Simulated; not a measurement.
The same ligand exchange along the group Al, Ga, In.

Calculated with an electronic-structure code (gas phase, PBE0-D4/def2-TZVP geometries, no zero-point term in ΔE). CBS: MP2 limit from def2 TZ/QZ plus the TZ coupled-cluster correction, frozen cores. This one scheme is used for every species. Functionals use def2-TZVPP. Elements past krypton have def2 core potentials. For Br, Ga, In outer-core shells are correlated without core-valence functions, which leaves a few kJ/mol of doubt a bond. Scalar relativity is left out up to krypton. Each species was taken in one conformer, which may not be the lowest.

```csv
reaction,CCSD(T)/CBS(def2) (eV)
`[OH][Al]([Cl])[Br]` + CH₃OH → `C[O][Al]([OH])[Br]` + HCl,0.27
`[OH][Ga]([Cl])[Br]` + CH₃OH → `C[O][Ga]([OH])[Br]` + HCl,?
`[OH][In]([Cl])[Br]` + CH₃OH → `C[O][In]([OH])[Br]` + HCl,0.91
```

Q: Fill in the missing values. (An estimate is asked.)

A: Computed: `[OH][Ga]([Cl])[Br]` + CH₃OH → `C[O][Ga]([OH])[Br]` + HCl: +0.59 eV.

Largest T1 diagnostic: 0.015, for `C[O][In]([OH])[Br]`.

Wall times of runs on species here: PBE0-D4/def2-TZVP vibrational analysis (7 runs), 1.5 s to 9.2 min each. They ran on 2 to 4 threads of Intel Xeon at 2.6 GHz (where recorded), plus one NVIDIA H100 GPU for one of the runs. Some shared hosts and GPUs; development build.
